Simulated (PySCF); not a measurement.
PySCF input file for C₃H₃F₄, SMILES F[C](F)CC(F)F, multiplicity 2, PBE/def2-TZVP. Coordinates come from a r2SCAN-D4/def2-SVP optimisation. The isomer is the one that the SMILES or the coordinates give; other isomers of the formula were not compared. The values are those of a single conformer.

```python
import numpy as np
from pyscf import gto, scf, dft, lo
from pyscf.data import radii
from pyscf.prop.polarizability import uks as pol

mol = gto.M(
    atom='''
    F     2.29321012   -0.86091192   -0.27853723
    C     1.24368150   -0.04504890   -0.21975740
    F     1.56427652    1.07997867    0.42967589
    C    -0.02086953   -0.68189097    0.24164683
    C    -1.20225549    0.26183989    0.18127540
    F    -1.42887917    0.63258122   -1.10559945
    F    -2.30841094   -0.38424113    0.63208464
    H    -0.24329325   -1.55801222   -0.38684824
    H     0.09704867   -1.03510856    1.28540703
    H    -1.05886316    1.17705903    0.78383735
    ''',
    basis='def2-TZVP',
    charge=0,
    spin=1,
    max_memory=1600,
    verbose=4,
)
mf = dft.UKS(mol, xc='pbe').density_fit(auxbasis='def2-universal-jkfit')
mf.grids.level = 3
mf.conv_tol = 1e-10
mf.max_cycle = 100
mf.kernel()
fine, coarse = mf.grids, dft.Grids(mol).set(level=1).build(with_non0tab=True)
for _ in range(3):  # follow internal instabilities
    mf.grids = coarse
    mo, _, stable, _ = mf.stability(return_status=True, nroots=4)
    mf.grids = fine
    if stable:
        break
    mf.kernel(mf.make_rdm1(mo, mf.mo_occ))
mf.analyze()

dm = mf.make_rdm1()
dma, dmb = (dm[0], dm[1]) if dm.ndim == 3 else (dm / 2, dm / 2)
S, Zs, sl = mol.intor('int1e_ovlp'), mol.atom_charges(), mol.aoslice_by_atom()[:, 2:]
def atom_sum(d, blocks=sl):
    return np.array([d[p0:p1].sum() for p0, p1 in blocks])
pop = {'Mulliken': (atom_sum(np.diag(dma @ S)), atom_sum(np.diag(dmb @ S)))}
for name, c in (('lowdin', lo.orth_ao(mol, 'lowdin', pre_orth_ao=None)), ('meta_lowdin', lo.orth_ao(mol, 'meta_lowdin'))):
    c = S @ c
    pop[name] = (atom_sum(np.diag(c.T @ dma @ c)), atom_sum(np.diag(c.T @ dmb @ c)))

for name, (a, b) in pop.items():
    print(name, 'charges', (Zs - a - b).round(4), 'spin', (a - b).round(4))
PS, RS = (dma + dmb) @ S, (dma - dmb) @ S
mayer = np.array([[(PS[a:b, c:d] * PS[c:d, a:b].T + RS[a:b, c:d] * RS[c:d, a:b].T).sum() for c, d in sl] for a, b in sl])
c = S @ lo.orth_ao(mol, 'lowdin', pre_orth_ao=None)
wa, wb = c.T @ dma @ c, c.T @ dmb @ c
wiberg = np.array([[2 * (wa[a:b, e:f]**2 + wb[a:b, e:f]**2).sum() for e, f in sl] for a, b in sl])
for i in range(mol.natm):
    for j in range(i):
        if max(mayer[i, j], wiberg[i, j]) > 0.1:
            print(f'bond order {mol.atom_symbol(j)}{j + 1}-{mol.atom_symbol(i)}{i + 1}: Mayer {mayer[i, j]:.3f}, Wiberg (Lowdin) {wiberg[i, j]:.3f}')
# multipoles about the centre of nuclear charge
Zn = np.array([gto.charge(mol.atom_pure_symbol(i)) for i in range(mol.natm)])
O = Zn @ mol.atom_coords() / Zn.sum()
R = mol.atom_coords() - O
with mol.with_common_orig(O):
    r, rr = mol.intor('int1e_r'), mol.intor('int1e_rr').reshape(3, 3, mol.nao, mol.nao)
dip = (Zs @ R - np.einsum('xij,ij->x', r, dma + dmb)) * 2.541746473
q2 = np.einsum('a,ax,ay->xy', Zs, R, R) - np.einsum('xyij,ij->xy', rr, dma + dmb)
quad = (1.5 * q2 - 0.5 * np.trace(q2) * np.eye(3)) * 1.3450342
print('dipole / D', dip.round(4), 'traceless quadrupole (Buckingham) / D A', quad.round(4))
# charges fitted to the electrostatic potential on shells of 1.4 to 2.0 van der Waals radii
rv = radii.VDW[Zn]
leb = dft.LebedevGrid.MakeAngularGrid(50)[:, :3]
pts = np.vstack([p for s in (1.4, 1.6, 1.8, 2.0) for i in range(mol.natm) for p in [mol.atom_coord(i) + s * rv[i] * leb]
                 for p in [p[(np.linalg.norm(p[:, None] - mol.atom_coords(), axis=2) >= s * rv - 1e-6).all(1)]]])
A = 1 / np.linalg.norm(pts[:, None] - mol.atom_coords(), axis=2)
V = A @ Zs - np.hstack([np.einsum('gij,ij->g', mol.intor('int1e_grids', grids=p), dma + dmb) for p in np.array_split(pts, 40)])
n = mol.natm
esp = np.linalg.solve(np.block([[A.T @ A, np.ones((n, 1))], [np.ones((1, n)), np.zeros((1, 1))]]), np.r_[A.T @ V, mol.charge])[:n]
print('ESP charges', esp.round(4))
p = pol.Polarizability(mf)
p.max_cycle_cphf = 60
try:
    alpha = p.polarizability()
except RuntimeError as err:
    print('polarisability failed:', err)
```

It prints:

```
PySCF version 2.14.0

[INPUT] verbose = 4
[INPUT] num. atoms = 10
[INPUT] num. electrons = 57
[INPUT] charge = 0
[INPUT] spin (= nelec alpha-beta = 2S) = 1
[INPUT] symmetry False subgroup None
[INPUT] Mole.unit = angstrom
[INPUT] Symbol           X                Y                Z      unit          X                Y                Z       unit  Magmom
[INPUT]  1 F      2.293210120000  -0.860911920000  -0.278537230000 AA    4.333539072881  -1.626887746173  -0.526359080195 Bohr   0.0
[INPUT]  2 C      1.243681500000  -0.045048900000  -0.219757400000 AA    2.350217421188  -0.085130083213  -0.415281299846 Bohr   0.0
[INPUT]  3 F      1.564276520000   1.079978670000   0.429675890000 AA    2.956054205888   2.040863906672   0.811969754429 Bohr   0.0
[INPUT]  4 C     -0.020869530000  -0.681890970000   0.241646830000 AA   -0.039437696048  -1.288587180114   0.456646327569 Bohr   0.0
[INPUT]  5 C     -1.202255490000   0.261839890000   0.181275400000 AA   -2.271933607855   0.494805680586   0.342560859121 Bohr   0.0
[INPUT]  6 F     -1.428879170000   0.632581220000  -1.105599450000 AA   -2.700190296396   1.195405257343  -2.089280163970 Bohr   0.0
[INPUT]  7 F     -2.308410940000  -0.384241130000   0.632084640000 AA   -4.362264459550  -0.726110501493   1.194466857144 Bohr   0.0
[INPUT]  8 H     -0.243293250000  -1.558012220000  -0.386848240000 AA   -0.459757610455  -2.944216394526  -0.731037225370 Bohr   0.0
[INPUT]  9 H      0.097048670000  -1.035108560000   1.285407030000 AA    0.183395407053  -1.956071687593   2.429067245291 Bohr   0.0
[INPUT] 10 H     -1.058863160000   1.177059030000   0.783837350000 AA   -2.000961375792   2.224319199146   1.481237917705 Bohr   0.0

nuclear repulsion = 322.477218043855
number of shells = 89
number of NR pGTOs = 346
number of NR cGTOs = 235
basis = def2-TZVP
ecp = {}


[settings echo left out]
init E= -515.917806793399
  alpha nocc = 29  HOMO = -0.159642287512249  LUMO = 0.0191148592423043
[...]
pop of  0 F 4f-1      0.00002 | 0.00002
pop of  0 F 4f+0      0.00001 | 0.00002
pop of  0 F 4f+1      0.00003 | 0.00003
pop of  0 F 4f+2      0.00000 | 0.00000
pop of  0 F 4f+3      0.00004 | 0.00004
pop of  1 C 1s        0.99993 | 0.99994
pop of  1 C 2s        0.57758 | 0.43400
pop of  1 C 3s        0.00975 | 0.00430
pop of  1 C 4s        0.00029 | 0.00026
pop of  1 C 5s        0.00007 | 0.00007
pop of  1 C 2px       0.40545 | 0.39382
pop of  1 C 2py       0.38642 | 0.31105
pop of  1 C 2pz       0.77177 | 0.22312
pop of  1 C 3px       0.00611 | 0.00608
pop of  1 C 3py       0.00668 | 0.00648
pop of  1 C 3pz       0.00277 | 0.00189
pop of  1 C 4px       0.00028 | 0.00025
pop of  1 C 4py       0.00035 | 0.00036
pop of  1 C 4pz       0.00012 | 0.00009
pop of  1 C 3dxy      0.00160 | 0.00162
pop of  1 C 3dyz      0.00197 | 0.00195
pop of  1 C 3dz^2     0.00217 | 0.00176
pop of  1 C 3dxz      0.00214 | 0.00175
pop of  1 C 3dx2-y2    0.00174 | 0.00174
pop of  1 C 4dxy      0.00030 | 0.00030
pop of  1 C 4dyz      0.00005 | 0.00006
pop of  1 C 4dz^2     0.00014 | 0.00004
pop of  1 C 4dxz      0.00023 | 0.00010
pop of  1 C 4dx2-y2    0.00024 | 0.00022
pop of  1 C 4f-3      0.00027 | 0.00024
pop of  1 C 4f-2      0.00017 | 0.00018
pop of  1 C 4f-1      0.00017 | 0.00029
pop of  1 C 4f+0      0.00021 | 0.00030
pop of  1 C 4f+1      0.00012 | 0.00019
pop of  1 C 4f+2      0.00007 | 0.00009
pop of  1 C 4f+3      0.00018 | 0.00018
pop of  2 F 1s        0.99997 | 0.99998
pop of  2 F 2s        0.91749 | 0.91562
pop of  2 F 3s        0.00240 | 0.00215
pop of  2 F 4s        0.00048 | 0.00036
pop of  2 F 5s        0.00002 | 0.00002
pop of  2 F 2px       0.95428 | 0.95508
pop of  2 F 2py       0.82779 | 0.83011
pop of  2 F 2pz       0.94162 | 0.86437
pop of  2 F 3px       0.00142 | 0.00136
pop of  2 F 3py       0.00099 | 0.00076
pop of  2 F 3pz       0.00169 | 0.00058
pop of  2 F 4px       0.00006 | 0.00007
pop of  2 F 4py       0.00008 | 0.00009
pop of  2 F 4pz       0.00010 | 0.00008
pop of  2 F 3dxy      0.00073 | 0.00074
pop of  2 F 3dyz      0.00130 | 0.00137
pop of  2 F 3dz^2     0.00048 | 0.00045
pop of  2 F 3dxz      0.00026 | 0.00026
pop of  2 F 3dx2-y2    0.00103 | 0.00105
pop of  2 F 4dxy      0.00009 | 0.00008
pop of  2 F 4dyz      0.00016 | 0.00016
pop of  2 F 4dz^2     0.00004 | 0.00004
pop of  2 F 4dxz      0.00003 | 0.00003
pop of  2 F 4dx2-y2    0.00012 | 0.00012
pop of  2 F 4f-3      0.00003 | 0.00003
pop of  2 F 4f-2      0.00003 | 0.00003
pop of  2 F 4f-1      0.00003 | 0.00003
pop of  2 F 4f+0      0.00002 | 0.00003
pop of  2 F 4f+1      0.00000 | 0.00000
pop of  2 F 4f+2      0.00005 | 0.00005
pop of  2 F 4f+3      0.00003 | 0.00003
pop of  3 C 1s        0.99992 | 0.99992
pop of  3 C 2s        0.51007 | 0.50989
pop of  3 C 3s        0.00180 | 0.00150
pop of  3 C 4s        0.00136 | 0.00063
pop of  3 C 5s        0.00011 | 0.00003
pop of  3 C 2px       0.50881 | 0.50674
pop of  3 C 2py       0.54003 | 0.54221
pop of  3 C 2pz       0.56008 | 0.56530
pop of  3 C 3px       0.00317 | 0.00291
pop of  3 C 3py       0.00236 | 0.00221
pop of  3 C 3pz       0.00208 | 0.00187
pop of  3 C 4px       0.00065 | 0.00039
pop of  3 C 4py       0.00032 | 0.00031
pop of  3 C 4pz       0.00042 | 0.00033
pop of  3 C 3dxy      0.00095 | 0.00096
pop of  3 C 3dyz      0.00067 | 0.00061
pop of  3 C 3dz^2     0.00092 | 0.00074
pop of  3 C 3dxz      0.00056 | 0.00049
pop of  3 C 3dx2-y2    0.00038 | 0.00032
pop of  3 C 4dxy      0.00016 | 0.00016
pop of  3 C 4dyz      0.00017 | 0.00016
pop of  3 C 4dz^2     0.00010 | 0.00010
pop of  3 C 4dxz      0.00019 | 0.00019
pop of  3 C 4dx2-y2    0.00025 | 0.00024
pop of  3 C 4f-3      0.00036 | 0.00033
pop of  3 C 4f-2      0.00013 | 0.00012
pop of  3 C 4f-1      0.00036 | 0.00028
pop of  3 C 4f+0      0.00041 | 0.00030
pop of  3 C 4f+1      0.00007 | 0.00007
pop of  3 C 4f+2      0.00009 | 0.00006
pop of  3 C 4f+3      0.00014 | 0.00013
pop of  4 C 1s        0.99993 | 0.99993
pop of  4 C 2s        0.47482 | 0.47443
pop of  4 C 3s        0.00395 | 0.00384
pop of  4 C 4s        0.00035 | 0.00020
pop of  4 C 5s        0.00006 | 0.00004
pop of  4 C 2px       0.40091 | 0.39993
pop of  4 C 2py       0.49921 | 0.49949
pop of  4 C 2pz       0.37304 | 0.37305
pop of  4 C 3px       0.00569 | 0.00558
pop of  4 C 3py       0.00477 | 0.00476
pop of  4 C 3pz       0.00619 | 0.00618
pop of  4 C 4px       0.00023 | 0.00018
pop of  4 C 4py       0.00029 | 0.00029
pop of  4 C 4pz       0.00026 | 0.00025
pop of  4 C 3dxy      0.00171 | 0.00172
pop of  4 C 3dyz      0.00228 | 0.00222
pop of  4 C 3dz^2     0.00209 | 0.00207
pop of  4 C 3dxz      0.00198 | 0.00198
pop of  4 C 3dx2-y2    0.00144 | 0.00142
pop of  4 C 4dxy      0.00013 | 0.00012
pop of  4 C 4dyz      0.00012 | 0.00011
pop of  4 C 4dz^2     0.00011 | 0.00010
pop of  4 C 4dxz      0.00015 | 0.00014
pop of  4 C 4dx2-y2    0.00023 | 0.00020
pop of  4 C 4f-3      0.00029 | 0.00029
pop of  4 C 4f-2      0.00015 | 0.00015
pop of  4 C 4f-1      0.00025 | 0.00025
pop of  4 C 4f+0      0.00027 | 0.00027
pop of  4 C 4f+1      0.00014 | 0.00013
pop of  4 C 4f+2      0.00007 | 0.00006
pop of  4 C 4f+3      0.00011 | 0.00011
pop of  5 F 1s        0.99998 | 0.99998
pop of  5 F 2s        0.92183 | 0.92184
pop of  5 F 3s        0.00239 | 0.00236
pop of  5 F 4s        0.00034 | 0.00033
pop of  5 F 5s        0.00002 | 0.00002
pop of  5 F 2px       0.95858 | 0.95845
pop of  5 F 2py       0.96106 | 0.96097
pop of  5 F 2pz       0.78508 | 0.78478
pop of  5 F 3px       0.00163 | 0.00145
pop of  5 F 3py       0.00168 | 0.00168
pop of  5 F 3pz       0.00091 | 0.00090
pop of  5 F 4px       0.00008 | 0.00006
pop of  5 F 4py       0.00004 | 0.00004
pop of  5 F 4pz       0.00011 | 0.00010
pop of  5 F 3dxy      0.00011 | 0.00011
pop of  5 F 3dyz      0.00091 | 0.00091
pop of  5 F 3dz^2     0.00166 | 0.00166
pop of  5 F 3dxz      0.00074 | 0.00073
pop of  5 F 3dx2-y2    0.00012 | 0.00011
pop of  5 F 4dxy      0.00002 | 0.00002
pop of  5 F 4dyz      0.00010 | 0.00010
pop of  5 F 4dz^2     0.00019 | 0.00019
pop of  5 F 4dxz      0.00008 | 0.00008
pop of  5 F 4dx2-y2    0.00002 | 0.00002
pop of  5 F 4f-3      0.00000 | 0.00000
pop of  5 F 4f-2      0.00001 | 0.00001
pop of  5 F 4f-1      0.00005 | 0.00005
pop of  5 F 4f+0      0.00007 | 0.00007
pop of  5 F 4f+1      0.00004 | 0.00004
pop of  5 F 4f+2      0.00001 | 0.00001
pop of  5 F 4f+3      0.00000 | 0.00000
pop of  6 F 1s        0.99998 | 0.99998
pop of  6 F 2s        0.92149 | 0.92148
pop of  6 F 3s        0.00239 | 0.00239
pop of  6 F 4s        0.00034 | 0.00034
pop of  6 F 5s        0.00002 | 0.00002
pop of  6 F 2px       0.83129 | 0.83203
pop of  6 F 2py       0.92885 | 0.92882
pop of  6 F 2pz       0.94534 | 0.94534
pop of  6 F 3px       0.00092 | 0.00093
pop of  6 F 3py       0.00171 | 0.00171
pop of  6 F 3pz       0.00144 | 0.00143
pop of  6 F 4px       0.00008 | 0.00008
pop of  6 F 4py       0.00007 | 0.00007
pop of  6 F 4pz       0.00005 | 0.00005
pop of  6 F 3dxy      0.00110 | 0.00110
pop of  6 F 3dyz      0.00033 | 0.00033
pop of  6 F 3dz^2     0.00044 | 0.00044
pop of  6 F 3dxz      0.00085 | 0.00085
pop of  6 F 3dx2-y2    0.00079 | 0.00079
pop of  6 F 4dxy      0.00012 | 0.00012
pop of  6 F 4dyz      0.00004 | 0.00004
pop of  6 F 4dz^2     0.00006 | 0.00006
pop of  6 F 4dxz      0.00010 | 0.00010
pop of  6 F 4dx2-y2    0.00009 | 0.00009
pop of  6 F 4f-3      0.00005 | 0.00005
pop of  6 F 4f-2      0.00004 | 0.00004
pop of  6 F 4f-1      0.00001 | 0.00001
pop of  6 F 4f+0      0.00002 | 0.00002
pop of  6 F 4f+1      0.00002 | 0.00002
pop of  6 F 4f+2      0.00002 | 0.00002
pop of  6 F 4f+3      0.00003 | 0.00003
pop of  7 H 1s        0.41856 | 0.41750
pop of  7 H 2s        0.00309 | 0.00287
pop of  7 H 3s        0.00150 | 0.00148
pop of  7 H 2px       0.00004 | 0.00004
pop of  7 H 2py       0.00023 | 0.00023
pop of  7 H 2pz       0.00010 | 0.00010
pop of  8 H 1s        0.45281 | 0.40003
pop of  8 H 2s        0.00460 | 0.00244
pop of  8 H 3s        0.00160 | 0.00139
pop of  8 H 2px       0.00013 | 0.00003
pop of  8 H 2py       0.00007 | 0.00008
pop of  8 H 2pz       0.00030 | 0.00029
pop of  9 H 1s        0.43591 | 0.43592
pop of  9 H 2s        0.00337 | 0.00323
pop of  9 H 3s        0.00174 | 0.00174
pop of  9 H 2px       0.00013 | 0.00013
pop of  9 H 2py       0.00049 | 0.00049
pop of  9 H 2pz       0.00031 | 0.00031
In total            29.00000 | 28.00000
 [note: PySCF takes these on meta-Lowdin orbitals]
 ** Mulliken atomic charges   ( Nelec_alpha | Nelec_beta ) **
charge of  0F =     -0.21761  (     4.64856      4.56905 )
charge of  1C =      0.42790  (     3.17937      2.39273 )
charge of  2F =     -0.22795  (     4.65284      4.57511 )
charge of  3C =     -0.27662  (     3.13710      3.13952 )
charge of  4C =      0.43930  (     2.78121      2.77949 )
charge of  5F =     -0.27493  (     4.63786      4.63707 )
charge of  6F =     -0.27681  (     4.63806      4.63874 )
charge of  7H =      0.15426  (     0.42352      0.42222 )
charge of  8H =      0.13622  (     0.45951      0.40426 )
charge of  9H =      0.11622  (     0.44196      0.44182 )
Dipole moment(X, Y, Z, Debye):  0.16069, -0.57024,  1.12831
Mulliken charges [-0.1194  0.1826 -0.1302 -0.1544  0.2151 -0.1585 -0.1598  0.1307  0.1164
  0.0775] spin [ 0.0618  0.86    0.0598 -0.0537  0.      0.0012 -0.0009  0.0019  0.0688
  0.0012]
lowdin charges [ 0.2226 -0.4691  0.2125 -0.2635 -0.4971  0.1735  0.169   0.1663  0.1598
  0.126 ] spin [ 9.05e-02  7.05e-01  8.85e-02  7.18e-02  3.00e-03  1.60e-03 -5.00e-04
  3.00e-03  3.64e-02  6.00e-04]
meta_lowdin charges [-0.2176  0.4279 -0.2279 -0.2766  0.4393 -0.2749 -0.2768  0.1543  0.1362
  0.1162] spin [ 7.950e-02  7.866e-01  7.770e-02 -2.400e-03  1.700e-03  8.000e-04
 -7.000e-04  1.300e-03  5.520e-02  1.000e-04]
bond order F1-C2: Mayer 1.150, Wiberg (Lowdin) 1.873
bond order F1-F3: Mayer 0.004, Wiberg (Lowdin) 0.103
bond order C2-F3: Mayer 1.125, Wiberg (Lowdin) 1.844
bond order F1-C4: Mayer -0.002, Wiberg (Lowdin) 0.127
bond order C2-C4: Mayer 0.945, Wiberg (Lowdin) 1.315
bond order F3-C4: Mayer -0.005, Wiberg (Lowdin) 0.124
bond order C2-C5: Mayer 0.022, Wiberg (Lowdin) 0.166
bond order C4-C5: Mayer 0.989, Wiberg (Lowdin) 1.203
bond order C4-F6: Mayer -0.020, Wiberg (Lowdin) 0.119
bond order C5-F6: Mayer 1.117, Wiberg (Lowdin) 1.744
bond order C4-F7: Mayer -0.010, Wiberg (Lowdin) 0.124
bond order C5-F7: Mayer 1.118, Wiberg (Lowdin) 1.743
bond order C4-H8: Mayer 0.923, Wiberg (Lowdin) 0.815
bond order C2-H9: Mayer 0.055, Wiberg (Lowdin) 0.104
bond order C4-H9: Mayer 0.890, Wiberg (Lowdin) 0.807
bond order C5-H10: Mayer 0.965, Wiberg (Lowdin) 0.862
dipole / D [ 0.1607 -0.5702  1.1283] traceless quadrupole (Buckingham) / D A [[-6.8451 -1.1675 -0.5022]
 [-1.1675  4.325   1.3497]
 [-0.5022  1.3497  2.52  ]]
ESP charges [-0.0826  0.1124 -0.0864 -0.3276  0.3144 -0.1812 -0.2007  0.1862  0.1733
  0.0923]
Isotropic polarizability 40.4353749975
Polarizability anisotropy 6.46604214071
```

The run converged. The polarizability is in bohr³. The anisotropy that PySCF prints uses only the diagonal elements of the tensor in this frame; it leaves out the off-diagonal ones (xz = −1.76 bohr³ here), so the rotation-invariant anisotropy is larger.

Cost: roughly 6 core-minutes.
